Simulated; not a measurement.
Question: Coulomb parameter of the 6d shell of the bohrium ion Bh+ in the model configuration [Rn] 5f14 6d2 7s2 7p2, as a second difference U = [E(n + 0.5) + E(n - 0.5) - 2 E(n)] / (0.5)^2 with all orbitals relaxed. "Bare": the charge of the atom changes with n. "Screened": the 7p shell takes up the change at fixed total charge, which measures U(6d,6d) + U(7p,7p) - 2 U(6d,7p). All-electron calculation, Dirac Kohn-Sham, PBEsol, spin-unpolarised, spherical densities, finite nucleus; open shells are shared between the two j in proportion to 2j + 1; Fermi nuclear charge, rms radius 5.97 fm (estimated from 0.836 A^(1/3) + 0.57 fm). Program: a radial shooting solver on a logarithmic mesh with Libxc functionals. Estimate both.

Answer: U(bare) = 9.572 eV, U(screened by 7p) = 1.465 eV, against the Slater integral F0(6d,6d) = 12.512 eV with frozen orbitals.

Timing: 5 timed runs behind this needed 0.3 to 0.33 s of wall time each (median 0.32 s), on one thread (processor not recorded).
